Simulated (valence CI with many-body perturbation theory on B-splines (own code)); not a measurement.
Values are calculated unless marked as measured or tabulated.
## Sensitivity of CI+MBPT for Lr XL

Method: relativistic CI+MBPT: four valence electrons over a frozen Dirac-Fock core [Kr] 4d10 4f14, a basis of 6 s, 6 p, 5 d, 3 f, 1 g functions for each j, with the one-electron correlation potential Σ1, the two-electron term Σ2, the three-electron term Σ3, Breit, model QED; selected CI, second order for the rest, scaled by the run's own slope (own B-spline code, finite nucleus).

No measured spectrum was set against this ion. As an estimate, large intervals hold to a few tenths of a per cent, small ones and those within an open d or f shell to about a per cent. The list stops below the first excitations out of the core.

The reference run has the lowest level (5s^2 5p1/2^2) J=0 and an ionisation energy of 1590.76 eV. Its largest variational space holds 6255 state functions.

Levels are named by their leading jj configuration (3d3/2^4 stands for four electrons in 3d with j = 3/2), which in mixed levels can hold well under half, so a name can repeat and another be missing.

Changed runs:
A. box radius (bohr) 3.7332 → 5.23
B. core polarisation of operators on → off
C. selection threshold (hartree) 2e-08 → 1e-06
D. logarithmic knot step 0.27 → 1.1 (bad on purpose)

Excitation energies of the reference run in cm⁻¹, and shifts in cm⁻¹:

```json
{"Level": "(5s^2 5p1/2 5p3/2) J=1", "Reference": "1197100", "A": "-1.9", "B": "0", "C": "-0.6", "D": "+46683"}
{"Level": "(5s^2 5p1/2 5p3/2) J=2", "Reference": "1222470", "A": "-1.8", "B": "0", "C": "-1.7", "D": "+46440"}
{"Level": "(5s 5p1/2^2 5p3/2) J=2", "Reference": "1930100", "A": "-2.8", "B": "0", "C": "-1.5", "D": "+22280"}
{"Level": "(5s 5p1/2^2 5p3/2) J=1", "Reference": "2014530", "A": "-2.7", "B": "0", "C": "-1.6", "D": "+21523"}
{"Level": "Ionisation energy (eV)", "Reference": "1590.76", "A": "-0.0011", "B": "0", "C": "0", "D": "+0.65"}
```

No effect on these energies: B.

Timing: 5 timed runs behind this took 47 to 85 s of wall time each (median 82 s), on one thread of Intel Xeon Platinum 8259CL (Skylake/Cascade Lake). The hosts were shared, so the times are rough.
